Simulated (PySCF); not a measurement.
PySCF input (TPSSh/def2-TZVPD):

```python
from pyscf import gto, scf, dft

mol = gto.M(
    atom='''
    F     1.34890204    0.41912652   -0.79375472
    C     0.37436218    0.07369748    0.08190089
    F     0.99190072   -0.07109754    1.27919053
    C    -0.88901082    0.92750623    0.06623804
    C    -1.56896671   -0.38367707   -0.36094099
    O    -0.28397136   -1.08163743   -0.30469827
    H    -0.87414125    1.72035656   -0.67576421
    H    -1.16986936    1.31427114    1.04139520
    H    -1.97677581   -0.40610795   -1.37002631
    H    -2.27297553   -0.81284099    0.34987157
    ''',
    basis='def2-tzvpd',
    charge=0,
    spin=0,
    verbose=4,
)

mf = dft.RKS(mol, xc='tpssh').density_fit(auxbasis='def2-universal-jkfit')
mf.grids.level = 3
mf.conv_tol = 1e-9
mf.max_cycle = 100
mf.max_memory = 1500
mf.kernel()
if not mf.converged:
    mf = mf.newton()
    mf.kernel(mf.make_rdm1())
mf.analyze()
```

Output:

```
PySCF version 2.14.0

[INPUT] verbose = 4
[INPUT] num. atoms = 10
[INPUT] num. electrons = 48
[INPUT] charge = 0
[INPUT] spin (= nelec alpha-beta = 2S) = 0
[INPUT] symmetry False subgroup None
[INPUT] Mole.unit = angstrom
[INPUT] Symbol           X                Y                Z      unit          X                Y                Z       unit  Magmom
[INPUT]  1 F      1.348902040000   0.419126520000  -0.793754720000 AA    2.549055424467   0.792034334342  -1.499979030881 Bohr   0.0
[INPUT]  2 C      0.374362180000   0.073697480000   0.081900890000 AA    0.707441991595   0.139268053271   0.154770251458 Bohr   0.0
[INPUT]  3 F      0.991900720000  -0.071097540000   1.279190530000 AA    1.874420703559  -0.134354878730   2.417319762837 Bohr   0.0
[INPUT]  4 C     -0.889010820000   0.927506230000   0.066238040000 AA   -1.679986971575   1.752732753528   0.125171754628 Bohr   0.0
[INPUT]  5 C     -1.568966710000  -0.383677070000  -0.360940990000 AA   -2.964917380460  -0.725044582576  -0.682079618229 Bohr   0.0
[INPUT]  6 O     -0.283971360000  -1.081637430000  -0.304698270000 AA   -0.536628097620  -2.043998508778  -0.575796280929 Bohr   0.0
[INPUT]  7 H     -0.874141250000   1.720356560000  -0.675764210000 AA   -1.651887556685   3.251002734999  -1.277009281683 Bohr   0.0
[INPUT]  8 H     -1.169869360000   1.314271140000   1.041395200000 AA   -2.210732691920   2.483612508020   1.967951715437 Bohr   0.0
[INPUT]  9 H     -1.976775810000  -0.406107950000  -1.370026310000 AA   -3.735564890565  -0.767432802509  -2.588974509348 Bohr   0.0
[INPUT] 10 H     -2.272975530000  -0.812840990000   0.349871570000 AA   -4.295301239538  -1.536046853920   0.661161446072 Bohr   0.0

nuclear repulsion = 261.974122017947
number of shells = 101
number of NR pGTOs = 365
number of NR cGTOs = 267
basis = def2-tzvpd
ecp = {}

******** <class 'pyscf.df.df_jk.DFRKS'> ********
method = DFRKS
initial guess = minao
damping factor = 0
level_shift factor = 0
DIIS = <class 'pyscf.scf.diis.CDIIS'>
diis_start_cycle = 1
diis_space = 8
diis_damp = 0
SCF conv_tol = 1e-09
SCF conv_tol_grad = None
SCF max_cycles = 100
direct_scf = False
XC library pyscf.dft.libxc version 7.1.2
    S. Lehtola, C. Steigemann, M. J. T. Oliveira, and M. A. L. Marques,  SoftwareX 7, 1–5 (2018)
XC functionals = tpssh
    V. N. Staroverov, G. E. Scuseria, J. Tao, and J. P. Perdew,  J. Chem. Phys. 119, 12129 (2003)
radial grids:
    Treutler-Ahlrichs [JCP 102, 346 (1995); DOI:10.1063/1.469408] (M4) radial grids

becke partition: Becke, JCP 88, 2547 (1988); DOI:10.1063/1.454033
pruning grids: <function nwchem_prune>
grids dens level: 3
symmetrized grids: False
atomic radii adjust function: <function treutler_atomic_radii_adjust>
small_rho_cutoff = 0
Set gradient conv threshold to 3.16228e-05
Initial guess from minao.
tot grids = 124192
******** <class 'pyscf.df.df.DF'> ********
auxbasis = def2-universal-jkfit
init E= -392.541136030796
[...]
cycle= 10 E= -391.784853418946  delta_E= -2.39e-10  |g|= 1.39e-05  |ddm|= 5.09e-05
  HOMO = -0.29482947448999  LUMO = 0.00179630397334601  gap/eV = 8.07160
Extra cycle  E= -391.784853418902  delta_E= 4.41e-11  |g|= 2e-05  |ddm|= 2.68e-05
converged SCF energy = -391.784853418902
**** SCF Summaries ****
Total Energy =                        -391.784853418902060
Nuclear Repulsion Energy =             261.974122017946627
One-electron Energy =                -1059.010678454906383
Two-electron Energy =                  405.251703018057640
Two-electron Coulomb Energy =          452.620083472145268
DFT Exchange-Correlation Energy =      -47.368380454087649
HOMO-LUMO gap [eV] =                     8.071598561248850
**** MO energy ****
MO #1   energy= -24.6147542433126  occ= 2
MO #2   energy= -24.6147496130083  occ= 2
MO #3   energy= -19.088340476642   occ= 2
MO #4   energy= -10.3247564951586  occ= 2
MO #5   energy= -10.191088149567   occ= 2
MO #6   energy= -10.1466613954672  occ= 2
MO #7   energy= -1.24532432542857  occ= 2
MO #8   energy= -1.17952930638393  occ= 2
MO #9   energy= -1.06207043587372  occ= 2
MO #10  energy= -0.767772942373515 occ= 2
MO #11  energy= -0.690730567116344 occ= 2
MO #12  energy= -0.593087089143687 occ= 2
MO #13  energy= -0.553670850922728 occ= 2
MO #14  energy= -0.524959508073652 occ= 2
MO #15  energy= -0.521072947081375 occ= 2
MO #16  energy= -0.475177888851636 occ= 2
MO #17  energy= -0.446256809040843 occ= 2
MO #18  energy= -0.41948908263977  occ= 2
MO #19  energy= -0.400115186480323 occ= 2
MO #20  energy= -0.387648962371018 occ= 2
MO #21  energy= -0.378507545720254 occ= 2
MO #22  energy= -0.352452258965762 occ= 2
MO #23  energy= -0.323124628610948 occ= 2
MO #24  energy= -0.29482947448999  occ= 2
MO #25  energy= 0.00179630397334601 occ= 0
MO #26  energy= 0.0192848754103581 occ= 0
MO #27  energy= 0.0235151144987505 occ= 0
MO #28  energy= 0.0333236743746404 occ= 0
MO #29  energy= 0.0585223078467189 occ= 0
MO #30  energy= 0.0681847633664125 occ= 0
MO #31  energy= 0.0725744230813306 occ= 0
MO #32  energy= 0.0849779932072325 occ= 0
MO #33  energy= 0.0860045839456778 occ= 0
MO #34  energy= 0.0998187335334209 occ= 0
MO #35  energy= 0.116399378667758  occ= 0
MO #36  energy= 0.124548379465906  occ= 0
MO #37  energy= 0.135691683223738  occ= 0
MO #38  energy= 0.139083237299758  occ= 0
MO #39  energy= 0.145270058949062  occ= 0
MO #40  energy= 0.150636257808639  occ= 0
MO #41  energy= 0.158675149536602  occ= 0
MO #42  energy= 0.177008248829086  occ= 0
MO #43  energy= 0.182411815369679  occ= 0
MO #44  energy= 0.187591950723499  occ= 0
MO #45  energy= 0.20693223953083   occ= 0
MO #46  energy= 0.207715438191213  occ= 0
MO #47  energy= 0.218872804863162  occ= 0
MO #48  energy= 0.230016844571573  occ= 0
MO #49  energy= 0.239102357386001  occ= 0
MO #50  energy= 0.240574247080145  occ= 0
MO #51  energy= 0.256975872407087  occ= 0
MO #52  energy= 0.262680695254144  occ= 0
MO #53  energy= 0.277450138845553  occ= 0
MO #54  energy= 0.278152894534744  occ= 0
MO #55  energy= 0.286752985602521  occ= 0
MO #56  energy= 0.297159259161896  occ= 0
MO #57  energy= 0.301296980468981  occ= 0
MO #58  energy= 0.307166325576028  occ= 0
MO #59  energy= 0.310810142479769  occ= 0
MO #60  energy= 0.313681804209533  occ= 0
MO #61  energy= 0.331009561746863  occ= 0
MO #62  energy= 0.333216592601449  occ= 0
MO #63  energy= 0.337645602655952  occ= 0
MO #64  energy= 0.369518012924829  occ= 0
MO #65  energy= 0.376975126361073  occ= 0
MO #66  energy= 0.381513236624046  occ= 0
MO #67  energy= 0.381599625237933  occ= 0
MO #68  energy= 0.398283215669085  occ= 0
MO #69  energy= 0.403478374089444  occ= 0
MO #70  energy= 0.412659576949098  occ= 0
MO #71  energy= 0.423170365753268  occ= 0
MO #72  energy= 0.424387491123542  occ= 0
MO #73  energy= 0.440997772254545  occ= 0
MO #74  energy= 0.448876454541275  occ= 0
MO #75  energy= 0.450203531892864  occ= 0
MO #76  energy= 0.465414548518507  occ= 0
MO #77  energy= 0.474666038798787  occ= 0
MO #78  energy= 0.478264419292849  occ= 0
MO #79  energy= 0.496218198864668  occ= 0
MO #80  energy= 0.536602363123022  occ= 0
MO #81  energy= 0.545320270478631  occ= 0
MO #82  energy= 0.578446849992774  occ= 0
MO #83  energy= 0.58481757929761   occ= 0
MO #84  energy= 0.602824028390868  occ= 0
MO #85  energy= 0.611963320615078  occ= 0
MO #86  energy= 0.61941294324436   occ= 0
MO #87  energy= 0.620871376337349  occ= 0
MO #88  energy= 0.649588280040486  occ= 0
MO #89  energy= 0.658741569017024  occ= 0
MO #90  energy= 0.667521259505972  occ= 0
MO #91  energy= 0.671524045012082  occ= 0
MO #92  energy= 0.693579747541943  occ= 0
MO #93  energy= 0.695830120263911  occ= 0
MO #94  energy= 0.699212334197795  occ= 0
MO #95  energy= 0.73424554159609   occ= 0
MO #96  energy= 0.737850017660947  occ= 0
MO #97  energy= 0.745239459973644  occ= 0
MO #98  energy= 0.753925963956248  occ= 0
MO #99  energy= 0.769704187841768  occ= 0
MO #100 energy= 0.782441018055662  occ= 0
MO #101 energy= 0.811129159394921  occ= 0
MO #102 energy= 0.81503470742466   occ= 0
MO #103 energy= 0.828083711092182  occ= 0
MO #104 energy= 0.833001233727201  occ= 0
MO #105 energy= 0.848165566855624  occ= 0
MO #106 energy= 0.857182493401505  occ= 0
MO #107 energy= 0.864725125892883  occ= 0
[...]
```
